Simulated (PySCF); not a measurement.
**Correlation energy of Rn⁺ (radon, charge +1)**

[Xe] 4f14 5d10 6s2 6p5, 2P determinant. Calculation: PySCF 2.14, in cc-pVDZ-PP with ECP60MDF (4s3p2d, 23 functions); scalar relativity through the core potential. Frozen: 5s2 5p6 5d10; 7 electrons correlated.

MP2 pair energies summed by pair of shells (mhartree):

```
 pair  energy  share (%)
6p-6p  -45.17       69.4
6s-6p  -17.09       26.2
6s-6s   -2.86        4.4
```

Total MP2 correlation energy: -65.12 mhartree.

Same-spin part -17.19 and opposite-spin part -47.93 mhartree; SCS-MP2 scales them by 1/3 and 6/5 to -63.25 mhartree.

| level | correlation energy (mhartree) |
| --- | --- |
| CCSD | -75.18 |
| (T) | -0.52 |
| CCSD(T) | -75.70 |

Diagnostics: T1 = 0.0057, D1 = 0.0132, largest double amplitude 0.040.

Problem. Is a single reference adequate?

Solution. Yes, within this model without spin-orbit coupling: T1 lies below 0.03 and no double amplitude reaches 0.07.

Timing: one of the runs behind this, made with PySCF, needed 0.11 s on one thread of Arm Neoverse V1. The host was shared with other jobs. Work shared with other runs, such as the integrals, isn't counted.
